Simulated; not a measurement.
Program: an electronic-structure code.

Input file:

```yaml
crystal:
  periodic: [false, false, false]
  atoms:
    - { symbol: Al, position_ang: [-0.433017, -0.317195, 0.613794] }
    - { symbol: F, position_ang: [-0.56316, -1.982037, 0.780862] }
    - { symbol: O, position_ang: [1.233446, 0.169483, 0.053237] }
    - { symbol: H, position_ang: [1.942192, -0.48364, 0.233167] }
    - { symbol: F, position_ang: [-1.664041, 0.538727, -0.119135] }
    - { symbol: O, position_ang: [0.193779, 0.459863, 2.141239] }
    - { symbol: H, position_ang: [0.695802, -0.1382, 2.734036] }
magnetization:
  spin_polarized: true
  initial_magnetization: 1
basis:
  gaussian: { orbitals: def2-SVP }
hamiltonian:
  xc: pbe
neb:
  order_check: false
  images: 4
  f_tol: 0.05
  max_iterations: 8
  climbing: false
  final_atoms:
    - { symbol: Al, position_ang: [-0.43365078, -0.31601361, 0.61322097] }
    - { symbol: F, position_ang: [-1.65264996, 0.56289713, -0.11328719] }
    - { symbol: O, position_ang: [1.23585243, 0.16140481, 0.05184825] }
    - { symbol: H, position_ang: [1.94814208, -0.48677059, 0.23403943] }
    - { symbol: F, position_ang: [-0.58906132, -1.97980258, 0.763683] }
    - { symbol: O, position_ang: [0.19422907, 0.44828591, 2.1467518] }
    - { symbol: H, position_ang: [0.70213947, -0.14300007, 2.74094374] }
  initial_path: idpp
  relax_end_points: true
```

Run as:

```bash
$ dft run input.yaml --threads 2 --pin off --max-ram 3072MiB --backend cpu --events-out ev --progress --plain --runs-dir out
```

Problem. What happens when this is run?

Solution. The program refused the input.

```
Error: invalid value for `basis.gaussian`: such a run doesn't read neb.relax_end_points; remove what it names
```

Timing: the PBE/def2-SVP path search behind this (7 atoms in its input) lasted 0.02 s of wall time on 2 threads of Arm Neoverse V2. The host was shared with other jobs. The program was a development build.
